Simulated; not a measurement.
Reactions of ClH₅OSSi₂, SMILES `O[Si]([SiH3])(S)Cl`.

Gas-phase electronic energies from the program, PBE0-D4/def2-TZVP geometries. CCSD(T)/CBS adds triple-zeta CCSD(T) − MP2 to the extrapolated MP2 energy (def2 sets, frozen cores). This one scheme is used for every species. DFT in def2-TZVPP. def2 core potentials past Kr. For Br, Hf outer-core shells are correlated without core-valence functions, which leaves a few kJ/mol of doubt a bond. Scalar relativity is left out up to krypton. Each species was taken in one conformer, which may not be the lowest.

| reaction | B2PLYP (kJ/mol) | CCSD(T)/CBS(def2) (kJ/mol) |
| --- | --- | --- |
| `O[Si]([SiH3])(S)Cl` + `[Cl][Hf]([Cl])([Cl])[Cl]` → `O[Si]([SiH3])(Cl)Cl` + `[SH][Hf]([Cl])([Cl])[Cl]` | 27 | 27 |
| `O[Si]([SiH3])(S)Cl` + CH₄ → `C[Si](O)(S)Cl` + SiH₄ | -13 | -12 |
| `O[Si]([SiH3])(S)Cl` + `C[O][Al]([F])[SH]` → `[F][Al]([SH])[O][SiH3]` + `C[Si](O)(S)Cl` | -227 | -229 |
| `O[Si]([SiH3])(S)Cl` + `[OH][Al]([OH])[O][SiH3]` → `[OH][Al]([O][SiH3])[O][SiH3]` + `O[SiH](S)Cl` | -114 | -108 |
| `O[Si]([SiH3])(S)Cl` + `CCCCS` → `C[Si](O)([SiH3])Cl` + `SCCCS` | 67 | 67 |
| `O[Si]([SiH3])(S)Cl` + `CC(N)S` → `CC(S)N[SiH3]` + `O[SiH](S)Cl` | -58 | -55 |
| `O[Si]([SiH3])(S)Cl` + `OB(S)S` → `O[SiH](S)Cl` + `[SiH3]OB(S)S` | -94 | -90 |
| `O[Si]([SiH3])(S)Cl` + `C[Si](O)(Cl)Br` → `O[Si]([SiH3])(Cl)Br` + `C[Si](O)(S)Cl` | -1 | -1 |
| `O[Si]([SiH3])(S)Cl` + H₂ → `O[SiH]([SiH3])Cl` + H₂S | 43 | 50 |
| `O[Si]([SiH3])(S)Cl` + CH₃OH → `CO[Si](O)([SiH3])Cl` + H₂S | -53 | -50 |

Largest T1 diagnostic: 0.014, for `[SH][Hf]([Cl])([Cl])[Cl]`.

Wall-clock times of runs on species here (2 to 15 atoms): PBE0-D4/def2-TZVPP single point (26 runs), 0.05 to 13 s each on 2 to 8 threads, plus one NVIDIA H100 GPU for one of the runs; PBE0-D4/def2-TZVP vibrational analysis (19 runs), 0.15 s to 5.1 min each on 2 to 8 threads. They ran on various AMD EPYC, Arm Neoverse and Intel Xeon processors (where recorded). Some hosts and some GPUs were shared with other jobs. The program was a development build.
